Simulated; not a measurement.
Effect of the nuclear size on the thorium ion Th3+, [Rn] 5f1. All-electron calculation, Dirac Kohn-Sham, BLYP, spin-unpolarised, spherical densities, finite nucleus; open shells are shared between the two j in proportion to 2j + 1; Fermi nuclear charge, rms radius 5.7848 fm. Program: a radial shooting solver on a logarithmic mesh with Libxc functionals. The rms radius is varied about that value; shifts are against it.

rms radius (fm),total energy shift (eV),density at nucleus (e/bohr^3),1s1/2 shift (meV),2s1/2 shift (meV),5p1/2 shift (meV),6s1/2 shift (meV),5f7/2 shift (meV),7s1/2 (empty) shift (meV)
5.0212,-74.6,5.631e+06,-29100,-4790,-1.77,-14.0,1.51,-2.84
5.6113,-17.4,5.305e+06,-6770,-1120,-0.416,-3.26,0.352,-0.661
5.7848,0,5.218e+06,0.000,0.000,0.000,0.000,0.000,0.000
6.1897,41.5,5.031e+06,16200,2670,0.998,7.79,-0.841,1.58
7.231,154,4.625e+06,60000,9890,3.75,28.9,-3.12,5.85

Slopes of the eigenvalues against <r^2> in GHz/fm^2, as finite differences over the two radii next to the reference (eigenvalue slopes, not the field-shift constants of lines): 1s1/2 813000, 2s1/2 134000, 5p1/2 50.1, 6s1/2 391, 5f7/2 -42.2, 7s1/2 (empty) 79.3.

Timing: 5 timed runs behind this took 0.22 to 0.24 s of wall time each (median 0.22 s), on one thread (processor not recorded).
